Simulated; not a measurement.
All-electron atom: Po82+ in [He] (the NIST ground configuration). Method: scalar-relativistic Kohn-Sham, r2SCAN, spin-polarised, spherical densities, finite nucleus; meta-GGA in the generalised Kohn-Sham scheme; Fermi nuclear charge, rms radius 5.5628 fm; computed with a radial shooting solver on a logarithmic mesh with Libxc functionals. Some entries of the table are withheld. Estimate them.

| orbital | occ. | eigenvalue (eV) | <r^2> (bohr^2) | r(max) (bohr) |
|---|---|---|---|---|
| 1s | 2 | -104958.9 | 0.0003318 | (1) |
| 2s | 0 | -26355.47 | 0.004618 | (2) |
| 2p | 0 | -24135.57 | (3) | (4) |

Answer. 
(1) 1s r(max) (bohr): 0.009458
(2) 2s r(max) (bohr): 0.05339
(3) 2p <r^2> (bohr^2): 0.003817
(4) 2p r(max) (bohr): 0.04390

Time and hardware: the calculation behind this took 0.04 s of wall time on one thread (processor not recorded).
